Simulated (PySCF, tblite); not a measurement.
Isomers of C7H10Cl (doublet state), one GFN2-xTB conformer each. Single-point energies are computed at B3LYP/pcH-1 (PySCF, gas phase, no added dispersion term), electronic only. GFN2-xTB treats the open shell by occupation alone, and not every SCF solution was tested for stability.

**Question.** Rank them by B3LYP/pcH-1 energy, lowest first (kcal/mol).
A. `[CH2:1][C:2]([CH3:3])([CH3:4])[C:5]#[C:6][CH2:7][Cl:8]` (doublet state) with H–C1–C2–C3 34° and -159°
B. `Cl[C]1[C@@H]2CCC[C@H]1C2` [radical]

**Answer.** B (0.0), A (19.3).

As drawn, the lower has a four-membered ring, which the higher lacks; the higher has a quaternary carbon, which the lower lacks. GFN2-xTB itself gives, in the same order: 0.0, 45.5. Both levels put the same isomer lowest.

**Question.** What happens when harmonic zero-point energies from GFN2-xTB frequencies are added?

**Answer.** 
```json
{"SMILES": "Cl[C]1[C@@H]2CCC[C@H]1C2", "ZPE (kcal/mol)": "95.4", "electronic (kcal/mol)": "0.0", "with ZPE (kcal/mol)": "0.0"}
{"SMILES": "[CH2]C(C)(C)C#CCCl", "ZPE (kcal/mol)": "89.3", "electronic (kcal/mol)": "19.3", "with ZPE (kcal/mol)": "13.2"}
```

The zero-point energies span 6.1 kcal/mol. The order is unchanged.

Wall-clock times with 18 atoms in the input: PySCF (2 runs), 1.7 to 2 min each. They ran on one thread of Arm Neoverse V1 or Intel Xeon Platinum 8488C. Each time covers all that its run computed. The hosts were shared with other jobs.
